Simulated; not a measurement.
Reactions of C₂HF₃Hf (`C#[C][Hf]([F])([F])[F]`).

Program: an electronic-structure code. Geometries: PBE0-D4/def2-TZVP. ΔE: electronic, gas phase. CBS: MP2 limit from def2 TZ/QZ plus the TZ coupled-cluster correction, frozen cores. This one scheme is used for every species. Functionals use def2-TZVPP. Elements past krypton have def2 core potentials. For Ge, Hf, I outer-core shells are correlated without core-valence functions, which leaves a few kJ/mol of doubt a bond. Scalar relativity is left out up to krypton. One conformer a species, not always the lowest. Close contacts that the SMILES don't draw, and that count in the energies: I···B 2.50 Å in `BCI`.

```json
{"reaction": "`C#[C][Hf]([F])([F])[F]` + `BCI` → `[F][Hf]([F])([F])[I]` + `BCC#C`", "r2SCAN-D4 (eV)": "-1.18", "CCSD(T)/CBS(def2) (eV)": "-1.08"}
{"reaction": "`C#[C][Hf]([F])([F])[F]` + H₂O → `C#[C][Hf]([OH])([F])[F]` + H–F", "r2SCAN-D4 (eV)": "0.50", "CCSD(T)/CBS(def2) (eV)": "0.40"}
{"reaction": "`C#[C][Hf]([F])([F])[F]` + `[CH3][GeH2][SH]` → `[F][Hf]([F])([F])[SH]` + `C#[C][GeH2][CH3]`", "r2SCAN-D4 (eV)": "-0.30", "CCSD(T)/CBS(def2) (eV)": "-0.31"}
{"reaction": "`C#[C][Hf]([F])([F])[F]` + NH₃ → `[NH2][Hf]([F])([F])[F]` + `C#C`", "r2SCAN-D4 (eV)": "-0.31", "CCSD(T)/CBS(def2) (eV)": "-0.33"}
```

Largest T1 diagnostic: 0.016, for `C#[C][Hf]([F])([F])[F]`.

Wall-clock times of runs on species here (2 to 10 atoms): PBE0-D4/def2-TZVPP single point (13 runs), 0.15 to 2.8 s each; PBE0-D4/def2-TZVP vibrational analysis (13 runs), 0.8 s to 1.9 min each. They ran on 2 to 4 threads of various AMD EPYC, Arm Neoverse and Intel Xeon processors (where recorded). Some hosts were shared, and the program was a development build.
